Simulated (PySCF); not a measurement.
## Finite-field polarisability of P²⁺ (phosphorus, charge +2)

[Ne] 3s2 3p1, 2P determinant. All numbers are calculated (PySCF 2.14, the non-relativistic Hamiltonian (point nucleus), in aug-cc-pV(Q+d)Z (7s6p5d3f2g, 89 functions)). Frozen: [Ne]. Energy changes in a uniform field (μhartree):

```
axis  F (au)        HF       MP2      CCSD   CCSD(T)
   x  0.0045   -99.544   -96.723   -95.601   -95.522
   x   0.009  -398.196  -386.921  -382.429  -382.115
   y  0.0047  -100.454   -98.209   -96.541   -96.506
   y  0.0094  -401.905  -392.931  -386.261  -386.117
```

By symmetry the remaining axis equals x.

Problem. Derive α along x at CCSD(T) from the two fields.

Solution. With ΔE = −αF²/2 − γF⁴/24, α = −(16 ΔE(F) − ΔE(2F))/(6F²) = 9.434 bohr³.

Problem. And the mean polarisability at each level?

Solution. The components xx, yy, zz at CCSD(T) are 9.434, 8.737, 9.434, the third axis being equal by symmetry to one of the two computed. Means: HF 9.586, MP2 9.332, CCSD 9.208, CCSD(T) 9.202 bohr³.
